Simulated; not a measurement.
Ionisation ladder of zinc, from Zn I to Zn XXII. Each ion is in the ground configuration listed by NIST, and IE = E(next ion) - E(this ion). Method: Dirac Kohn-Sham, PBE, spin-unpolarised, spherical densities, point nucleus; open shells are shared between the two j in proportion to 2j + 1; computed with a radial shooting solver on a logarithmic mesh with Libxc functionals.

species   configuration  E (hartree)  IE, Delta-SCF (eV)  -e(HOMO) (eV)   HOMO  <r> HOMO (bohr)  IE, NIST (eV)       kind  error (eV)
Zn I      [Ar] 3d10 4s2  -1796.08415               9.889          5.978  4s1/2             2.65          9.394       exp.      +0.495
Zn II     [Ar] 3d10 4s1  -1795.72074              18.443         13.997  4s1/2             2.40         17.964       exp.      +0.478
Zn III        [Ar] 3d10  -1795.04297              40.534         30.709  3d5/2            0.883         39.723       exp.      +0.810
Zn IV          [Ar] 3d9  -1793.55339              61.813         50.555  3d5/2            0.822          59.57       exp.      +2.240
Zn V           [Ar] 3d8  -1791.28181              85.673         73.169  3d5/2            0.775             83  semi-emp.      +3.073
Zn VI          [Ar] 3d7  -1788.13340              111.83         98.200  3d5/2            0.736            108  semi-emp.        +3.8
Zn VII         [Ar] 3d6  -1784.02378              140.09         125.42  3d5/2            0.703            134  semi-emp.        +6.2
Zn VIII        [Ar] 3d5  -1778.87568              170.31         154.66  3d5/2            0.675            174  semi-emp.        -3.6
Zn IX          [Ar] 3d4  -1772.61688              202.40         185.82  3d5/2            0.650            203  semi-emp.        -0.6
Zn X           [Ar] 3d3  -1765.17898              236.26         218.79  3d5/2            0.627            238     theory        -1.7
Zn XI          [Ar] 3d2  -1756.49657              271.84         253.50  3d5/2            0.607          274.4  semi-emp.        -2.6
Zn XII         [Ar] 3d1  -1746.50682              309.06         289.89  3d5/2            0.589            311  semi-emp.        -1.7
Zn XIII            [Ar]  -1735.14913              419.85         400.01  3p3/2            0.607            418  semi-emp.        +2.3
Zn XIV     [Ne] 3s2 3p5  -1719.71990              457.18         436.88  3p3/2            0.597          453.4  semi-emp.        +3.8
Zn XV      [Ne] 3s2 3p4  -1702.91894              495.27         474.54  3p3/2            0.588            491  semi-emp.        +4.7
Zn XVI     [Ne] 3s2 3p3  -1684.71798              534.07         512.94  3p3/2            0.579            540  semi-emp.        -5.9
Zn XVII    [Ne] 3s2 3p2  -1665.09119              573.48         552.00  3p3/2            0.570            578  semi-emp.        -4.3
Zn XVIII   [Ne] 3s2 3p1  -1644.01610              613.37         591.62  3p3/2            0.562            613  semi-emp.        +0.1
Zn XIX         [Ne] 3s2  -1621.47500              699.04         679.51  3s1/2            0.563            698  semi-emp.        +1.5
Zn XX          [Ne] 3s1  -1595.78579              738.27         718.56  3s1/2            0.557         737.37  semi-emp.        +0.9
Zn XXI             [Ne]  -1568.65484              1856.8         1790.1  2p3/2            0.195           1847  semi-emp.       +10.0
Zn XXII    [He] 2s2 2p5  -1500.41713              1975.5         1907.2  2p3/2            0.192           1961  semi-emp.       +14.5

Reference values: NIST Atomic Spectra Database (exp. = measured, semi-emp. = semi-empirical, theory = theoretical value adopted there). Errors are taken from the NIST values before rounding. The ionisation energy per charge of the ion left behind rises most, in proportion, at Zn XXI ([Ne]), from 36.914 to 88.421 eV. Against the entries that are not theoretical the mean signed error is +1.1 % and the largest +5.3 %. Spin polarisation and multiplet splitting are left out, so open shells lie too high by an amount that depends on their filling.

Beside tabulated values, note that spin-unpolarised runs miss the spin-polarisation part of the exchange energy of open shells.

Timing: 23 timed runs behind this needed 0.04 to 0.1 s of wall time each (median 0.07 s), on one thread (processor not recorded).
